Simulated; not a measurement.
Complexes of Ti with 0 d electrons: B3LYP-D4/6-31G single points on relaxed structures, gas phase. Binding counts from free atoms in the multiplicity of their measured ground term, without zero-point energy. Names give formal oxidation states. The structures are stationary points that may keep the symmetry of their start. Remarks come from the PBE and PBE0 runs and from stability tests at other levels; not every state was tested.

```csv
species,atoms,state,geometry,HOMO (eV),LUMO (eV),gap (eV),binding per atom (eV),point group (within 0.1 Å),remarks
Ti(C5H4F)Cl3 (C5H4Cl3FTi),14,singlet,PBE-D4/def2-SVP,-7.74,-3.47,4.27,4.46,–,–
Ti(NMe2)4 (C8H24N4Ti),37,singlet,r2SCAN-D4/def2-SVP,-5.24,-0.38,4.85,3.94,–,–
Ti(C5H4CCH)Cl3 (C7H5Cl3Ti),16,singlet,PBE0-D4/def2-SVP,-7.26,-3.27,3.99,4.68,–,–
Ti(C5H4vinyl)Cl3 (C7H7Cl3Ti),18,singlet,PBE-D4/def2-SVP,-7.01,-3.25,3.76,4.56,–,restricted SCF unstable in HF
Ti(OH)(NMe2)3 (C6H19N3OTi),30,singlet,PBE-D4/def2-SVP,-5.31,-0.46,4.85,3.95,–,–
```

Task: Estimate the rows for Ti(NH2)F3 (TiNF3H2) (singlet, PBE0-D4/def2-SVP geometry); TiF2Cl2 (TiCl2F2) (singlet, B3LYP-D4/def2-SVP geometry).

Result: 
| species | atoms | state | geometry | HOMO (eV) | LUMO (eV) | gap (eV) | binding per atom (eV) | point group (within 0.1 Å) |
| --- | --- | --- | --- | --- | --- | --- | --- | --- |
| Ti(NH2)F3 (TiNF3H2) | 7 | singlet | PBE0-D4/def2-SVP | -8.05 | -2.56 | 5.49 | 4.23 | – |
| TiF2Cl2 (TiCl2F2) | 5 | singlet | B3LYP-D4/def2-SVP | -9.68 | -4.15 | 5.53 | 4.05 | C2v |

The gap (eV) runs from 3.76 (Ti(C5H4vinyl)Cl3) to 5.53 (TiF2Cl2).

Time and hardware: 21 of the runs behind this (inputs of 5 to 37 atoms) needed 1.1 to 64 s of wall time each (median 6.5 s), on 2 to 4 threads of various AMD EPYC and Arm Neoverse processors, plus one NVIDIA H100 GPU for 6 of the runs. The hosts and some GPUs were shared, and the program was a development build.
